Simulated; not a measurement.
The neptunium ion Np+, 92 electrons, occupied as [Rn] 5f4 6d1 7s1 (the NIST ground configuration).

Calculated with a radial shooting solver on a logarithmic mesh with Libxc functionals: Dirac Kohn-Sham, PBE, spin-unpolarised, spherical densities, finite nucleus; open shells are shared between the two j in proportion to 2j + 1; Fermi nuclear charge, rms radius 5.7436 fm.

Energy parts (eV):
| part | energy |
|---|---|
| total | -785313.76 |
| kinetic | 965917.02 |
| electron-nucleus | -2029820.65 |
| Hartree | 291866.60 |
| exchange-correlation | -13276.73 |

Orbitals (lengths in bohr, moments of r in powers of bohr; <r^-3> diverges for s and p1/2):
orbital     occ.  eigenvalue (eV)  <r^-3>      <r^2>  small-component weight
1s1/2          2        -118741.4       -  0.0002542                1.30e-01
2s1/2          2        -22275.21       -   0.003737                3.08e-02
2p1/2          2        -21511.17       -   0.002565                3.10e-02
2p3/2          4        -17472.57   36750   0.003729                2.61e-02
3s1/2          2        -5648.546       -    0.02417                1.06e-02
3p1/2          2        -5295.572       -    0.02167                1.06e-02
3p3/2          4        -4362.440    9159    0.02778                9.13e-03
3d3/2          4        -3796.712    1632    0.02081                9.02e-03
3d5/2          6        -3608.450    1248    0.02244                8.66e-03
4s1/2          2        -1453.906       -     0.1119                3.86e-03
4p1/2          2        -1293.265       -     0.1113                3.76e-03
4p3/2          4        -1048.667    2430     0.1386                3.21e-03
4d3/2          4        -791.1198   407.0     0.1377                3.00e-03
4d5/2          6        -746.2634   302.8     0.1463                2.86e-03
4f5/2          6        -407.6650   75.20     0.1392                2.52e-03
4f7/2          8        -395.8656   70.28     0.1434                2.47e-03
5s1/2          2        -329.9887       -     0.4780                1.25e-03
5p1/2          2        -266.9455       -     0.5179                1.16e-03
5p3/2          4        -208.3031   580.4     0.6449                9.67e-04
5d3/2          4        -115.5092   80.70     0.8138                7.72e-04
5d5/2          6        -106.7752   59.17     0.8684                7.29e-04
5f5/2    1.71429         -10.8352   6.562      2.361                3.29e-04
5f7/2    2.28571          -9.8652   5.935      2.531                3.12e-04
6s1/2          2         -55.7378       -      2.318                3.06e-04
6p1/2          2         -37.3917       -      2.909                2.44e-04
6p3/2          4         -27.8031   90.44      3.844                1.85e-04
6d3/2        0.4          -8.2759   5.920      9.371                7.60e-05
6d5/2        0.6          -7.6578   4.102      10.38                6.81e-05
7s1/2          1          -9.4351       -      15.41                4.54e-05

The highest occupied level is 6d5/2 at -7.658 eV. Summed over all electrons, <r^2> = 78.95 bohr^2, which gives a Langevin (diamagnetic) susceptibility term of -62.5 x 10^-6 cm^3/mol. The electron density at the nucleus is 6.755e+06 e/bohr^3. For comparison, the ionisation energy in NIST's Atomic Spectra Database is 11.5 eV (semi-empirical). In exact Kohn-Sham theory the highest level is minus the ionisation energy, but local and semilocal functionals leave it too shallow, through self-interaction and a potential that decays too fast; potentials with the right tail come closer. The density falls to 0.001 e/bohr^3 at r = 4.75 bohr.

Beside tabulated values, note that spin-unpolarised runs miss the spin-polarisation part of the exchange energy of open shells.

Cost: the run behind this needed 0.21 s on one thread (processor not recorded).
